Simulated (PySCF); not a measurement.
**Two-component Hartree-Fock for Sg⁶⁹⁺ (seaborgium, charge +69)**

Start: [Kr] 4d1; 4d5/2 filled at m_j = +5/2. Calculated with PySCF 2.14 in an uncontracted even-tempered set (15 s from 14 bohr⁻², ratio 2.8; 14 p from 18 bohr⁻², ratio 2.8; 9 d from 18 bohr⁻², ratio 2.8; 3 f from 64 bohr⁻², ratio 3): generalised Hartree-Fock with the X2C-1e Hamiltonian and a Gaussian nucleus; one run each with spin-orbit coupling (SO) screened by Boettger's factors, then bare. This is a chosen level, not necessarily the ground level.

| spinor shell | electrons | ε, screened SO (eV) | ε, bare SO (eV) | weight of nominal j (bare SO) | rms radius, bare SO (bohr) |
| --- | --- | --- | --- | --- | --- |
| 1s1/2 | 2 | -170242.6 | -170232.2 | 1.000 | 0.0120 |
| 2s1/2 | 2 | -37482.1 | -37478.7 | 1.000 | 0.0491 |
| 2p1/2 | 2 | -36467.4 | -36644.7 | 1.000 | 0.0402 |
| 2p3/2 | 4 | -28505.2 | -28471.5 | 1.000 | 0.0520 |
| 3s1/2 | 2 | -13077.7 | -13076.6 | 1.000 | 0.125 |
| 3p1/2 | 2 | -12626.2 | -12668.4 | 1.000 | 0.117 |
| 3p3/2 | 4 | -10638.8 | -10630.0 | 1.000 | 0.139 |
| 3d3/2 | 4 | -9981.7 | -10006.3 | 1.000 | 0.119 |
| 3d5/2 | 6 | -9615.6 | -9600.9 | 1.000 | 0.125 |
| 4s1/2 | 2 | -6172.5 | -6172.1 | 1.000 | 0.262 |
| 4p1/2 | 2 | -5972.5 | -5986.6 | 1.000 | 0.253 |
| 4p3/2 | 4 | -5307.1 | -5304.1 | 1.000 | 0.283 |
| 4d5/2 | 1 | -4902.7 | -4897.5 | 1.000 | 0.278 |

```json
{"quantity": "E (hartree)", "screened SO": "-36424.80789", "bare SO": "-36436.56658"}
{"quantity": "M_J", "screened SO": "5/2", "bare SO": "5/2"}
{"quantity": "⟨J²⟩", "screened SO": "8.750", "bare SO": "8.750"}
{"quantity": "⟨L²⟩", "screened SO": "6.434", "bare SO": "6.457"}
{"quantity": "⟨S²⟩", "screened SO": "1.185", "bare SO": "1.207"}
```

Each row is a mean over spinors that exchange with the open shell spreads, by up to 22.963 eV (4p3/2).

Breit and QED terms are absent; they matter most for the inner s and p1/2 levels.

Densities and radii are taken from the X2C orbitals without a picture-change correction, which distorts them close to the nucleus.
